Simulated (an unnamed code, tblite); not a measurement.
Cost and result up the ladder for trans-Ru(SnMe3)2(CO)4 (C10H18O4RuSn2) (35 atoms). Charge 0, multiplicity 1. Geometry: PBE-D4/def2-SVP.

Cartesian coordinates in Å:
```
Ru -0.005 0.006 0.003
Sn -0.045 -1.317 2.401
C 1.232 -3.088 2.323
C 0.647 -0.039 4.032
C -2.077 -1.975 2.863
H 1.203 -3.613 3.298
H 2.278 -2.798 2.101
H 0.877 -3.776 1.532
H 1.686 0.295 3.843
H -0.004 0.852 4.121
H 0.617 -0.604 4.984
H -2.757 -1.103 2.926
H -2.443 -2.658 2.072
H -2.087 -2.510 3.834
Sn 0.043 1.318 -2.400
C 2.048 2.098 -2.784
C -0.494 -0.016 -4.045
C -1.347 3.004 -2.396
H 2.065 2.633 -3.755
H 2.781 1.269 -2.817
H 2.342 2.803 -1.981
H 0.221 -0.860 -4.099
H -1.514 -0.419 -3.896
H -0.464 0.543 -5.001
H -2.380 2.651 -2.217
H -1.071 3.721 -1.598
H -1.307 3.522 -3.375
C -0.844 -1.533 -0.811
O -1.348 -2.459 -1.294
C 0.832 1.546 0.819
O 1.333 2.472 1.303
C 1.738 -0.732 -0.389
O 2.784 -1.172 -0.626
C -1.747 0.747 0.396
O -2.791 1.191 0.634
```

The unnamed code on 2 threads of AMD EPYC 7R13 on a shared host and a share (18 GiB) of an NVIDIA H100 80GB HBM3; xTB runs through tblite. Times are rough, summed over both states, and most runs start from the orbitals of an earlier one. B2PLYP/def2-TZVP serves as the yardstick here, not as an exact answer. The other state is a doublet.

In the def2 sets Ru, Sn take a core potential; there is no spin–orbit coupling. The xTB rows come from tblite. B3LYP takes the VWN-RPA correlation. Correlated methods freeze 22 core orbitals; core or outer-core shells of Ru, Sn are correlated, in sets that lack core-valence functions. Single mean-field runs in def2-TZVP are fitted with def2-universal-jkfit.

Raw xTB energies of ions are shifted by several eV.

| level | functions | vertical IE (eV) | difference from B2PLYP/def2-TZVP (eV) |
| --- | --- | --- | --- |
| GFN1-xTB | 119 | 13.28 | 5.87 |
| r2SCAN-D4/def2-TZVP | 682 | 7.38 | -0.04 |
| BHLYP-D4/def2-TZVP (with forces) | 682 | 7.50 | 0.08 |
| B3LYP-D4/def2-TZVP | 682 | 7.48 | 0.06 |
| GFN2-xTB | 101 | 12.49 | 5.08 |
| PBE0-D4/def2-TZVP (with forces) | 682 | 7.48 | 0.07 |
| B2PLYP/def2-TZVP | 682 | 7.41 | 0.00 |
| PBE-D4/def2-TZVP | 682 | 7.30 | -0.12 |

Problem. Estimate how long each takes.

Solution. PBE-D4/def2-TZVP 15 s; r2SCAN-D4/def2-TZVP 16 s; B3LYP-D4/def2-TZVP 17 s; BHLYP-D4/def2-TZVP (with forces) 19 s; PBE0-D4/def2-TZVP (with forces) 20 s; B2PLYP/def2-TZVP 27 s. On shared hardware such times vary by a factor of up to 3.
